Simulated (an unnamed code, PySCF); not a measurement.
Dimer: HF (SMILES F) (first 2 atoms) with H4OSi (SMILES O[SiH3]); geometry from B3LYP-D3(BJ)/def2-TZVP, rigid monomers moved along the line of their centres of mass till H2···O3 is 2.35 Å.
(charge 0, multiplicity 1):
```xyz
8

F      1.0115    -1.0279     0.1895
H      0.8410    -0.8343     1.0964
O      0.2519    -0.2281     3.2910
Si    -0.9512     0.7950     3.8385
H      0.8047    -0.6852     3.9307
H     -1.9221     0.0469     4.6678
H     -1.5877     1.3192     2.6189
H     -0.3651     1.8872     4.6470
```

Interaction energies are E(AB) − E(A) − E(B) at the monomers' geometry in the complex; basis-set methods are counterpoise corrected.

Correlated levels freeze the cores. CBS: X⁻³ extrapolation of the correlation energy, Hartree–Fock from the larger set.

Programs: unnamed code (Gaussian orbitals); PySCF for the dispersion terms. Values without a source in brackets are computed.

PBE/def2-TZVPPD gives -20.4 kJ/mol for the interaction energy.

Q: How do the other levels lie against it? Give each less PBE: PBE-D3(BJ)/def2-TZVPPD, r2SCAN/def2-TZVPPD, PBE0/def2-TZVPPD, wB97M-V/def2-TZVPPD, MP2/CBS(aug-cc-pV(D+d)Z, aug-cc-pV(T+d)Z), MP2/CBS(aug-cc-pV(D+d)Z, aug-cc-pV(T+d)Z) + ΔCCSD(T)/aug-cc-pV(D+d)Z.

A: PBE-D3(BJ)/def2-TZVPPD -1.6; r2SCAN/def2-TZVPPD -0.5; PBE0/def2-TZVPPD -0.3; wB97M-V/def2-TZVPPD -0.9; MP2/CBS(aug-cc-pV(D+d)Z, aug-cc-pV(T+d)Z) -0.8; MP2/CBS(aug-cc-pV(D+d)Z, aug-cc-pV(T+d)Z) + ΔCCSD(T)/aug-cc-pV(D+d)Z -0.9 kJ/mol. 0 of 6 lie above PBE; the widest gap is to PBE-D3(BJ)/def2-TZVPPD.

The unnamed code is a first-principles code.
